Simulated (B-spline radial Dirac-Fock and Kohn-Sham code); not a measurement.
## Core and valence levels of Cf²⁵⁺

System: californium as Cf²⁵⁺, [Xe] 4f14 5d5; nuclear rms radius 5.8435 fm (A = 251).

Method: Dirac-Fock ΔSCF + Breit + QED. Computed with an atomic code on a B-spline grid. Electron correlation is not included. Energies are counted from the vacuum level.

All terms are in eV, carry their sign (relaxation lowers the binding energy) and add up to the binding energy; ⟨r⟩ is the mean radius of the orbital in the initial state.

| subshell | −ε (Koopmans) | relaxation | Breit | QED | binding energy | ⟨r⟩ (bohr) |
| --- | --- | --- | --- | --- | --- | --- |
| K | 136620.5 | -98.21 | -600.32 | -321.65 | 135600.3 | 0.012 |
| L1 | 26870.6 | -53.84 | -77.31 | -55.54 | 26683.9 | 0.051 |
| L2 | 25966.7 | -60.15 | -127.91 | -6.17 | 25772.5 | 0.041 |
| L3 | 20695.1 | -52.72 | -64.72 | -7.66 | 20570.0 | 0.052 |
| M1 | 7481.4 | -26.14 | -15.92 | -13.04 | 7426.3 | 0.133 |
| M2 | 7069.2 | -27.86 | -26.58 | -1.85 | 7012.9 | 0.125 |
| M3 | 5821.5 | -23.94 | -12.65 | -2.12 | 5782.8 | 0.145 |
| M4 | 5182.8 | -27.76 | -11.57 | 0.85 | 5144.3 | 0.124 |
| M5 | 4941.1 | -26.50 | -7.75 | 0.27 | 4907.1 | 0.130 |
| N1 | 2477.1 | -8.10 | -4.01 | -3.57 | 2461.4 | 0.288 |
| N2 | 2286.0 | -8.34 | -6.70 | -0.43 | 2270.5 | 0.285 |
| N3 | 1943.7 | -6.60 | -2.84 | -0.52 | 1933.7 | 0.321 |
| N4 | 1641.8 | -7.07 | -2.27 | 0.26 | 1632.7 | 0.315 |
| N5 | 1579.6 | -6.57 | -1.31 | 0.11 | 1571.9 | 0.326 |
| N6 | 1183.5 | -7.55 | -0.40 | 0.25 | 1175.9 | 0.308 |
| N7 | 1166.6 | -7.28 | 0.04 | 0.19 | 1159.6 | 0.313 |
| O1 | 1021.0 | -1.25 | -1.17 | -1.03 | 1017.5 | 0.572 |
| O2 | 935.7 | -1.24 | -1.85 | -0.11 | 932.5 | 0.584 |
| O3 | 837.8 | -0.92 | -0.77 | -0.14 | 835.9 | 0.644 |
| O4,5 | 702.7 | -0.78 | -0.40 | 0.05 | 701.6 | 0.694 |

For the deepest level, K (1s), the Breit terms make up -0.443 % of the binding energy, QED -0.237 % and orbital relaxation -0.072 %.

Spin-orbit splittings: 2p 5202.4 eV, 3p 1230.1 eV, 3d 237.2 eV, 4p 336.8 eV, 4d 60.82 eV, 4f 16.30 eV, 5p 96.54 eV.

Going to the tabulated ground configuration of the next ion removes an electron from O4,5 (5d), computed at 701.6 eV. NIST lists 695 ± 4 eV as the ionisation energy of this species (theoretical), -6.62 eV from the computed value. Where a p, d or f shell is open in either ion the computed value averages over both j values and all terms, while the table refers to the lowest levels; that difference holds spin-orbit splitting (largest in heavy or highly charged ions), term energies where several electrons share open shells, and correlation, and it can reach 10 % or more.
